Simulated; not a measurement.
Reactions of `CN[SiH3]`.

Calculated with an electronic-structure code (gas phase, PBE0-D4/def2-TZVP geometries, no zero-point term in ΔE). CCSD(T)/CBS is the MP2 limit (def2-TZVPP, def2-QZVPP) plus CCSD(T) − MP2 in def2-TZVPP, frozen cores. This one scheme is used for every species. Open shells (•) are unrestricted, without spin–orbit coupling. def2 core potentials past Kr. For In outer-core shells are correlated without core-valence functions, which leaves a few kJ/mol of doubt a bond. One conformer a species, not always the lowest.

Order these by ΔE at CCSD(T)/CBS, lowest first. (An estimate is asked.)
A. `CN[SiH3]` → `[CH3]`• + `[NH][SiH3]`•
B. `CN[SiH3]` → SiH₄ + `C=N`
C. `CN[SiH3]` + `[SiH3]OCS` → `[SiH3]OCS[SiH3]` + CH₃NH₂
D. `CN[SiH3]` + `O[Si](O)(O)F` → `O[Si](O)(F)O[SiH3]` + CH₃NH₂
E. `CN[SiH3]` + `[NH2][Al]([OH])[SiH3]` → `C[O][Al]([NH2])[SiH3]` + `N[SiH3]`
F. `CN[SiH3]` + `NC[O][InH2]` → `CN[SiH2]CN` + `[OH][InH2]`
G. `CN[SiH3]` + `O=C(O)O` → `O=C(O)O[SiH3]` + CH₃NH₂
H. `CN[SiH3]` → `C[NH]`• + `[SiH3]`•

D (-14.5 kcal/mol), F (-11.6 kcal/mol), G (-9.1 kcal/mol), C (-3.0 kcal/mol), E (+5.0 kcal/mol), B (+39.4 kcal/mol), A (+95.7 kcal/mol), H (+101.4 kcal/mol).

Largest T1 diagnostic: 0.017, for `[OH][InH2]`.

Wall times of runs on species here (4 to 15 atoms): PBE0-D4/def2-TZVPP single point (20 runs), 0.35 to 5.5 s each; CCSD(T)/def2-TZVPP single point (20 runs), 1 s to 20 min each. They ran on 2 to 4 threads of various AMD EPYC, Arm Neoverse and Intel Xeon processors (where recorded). Some hosts were shared, and the program was a development build.
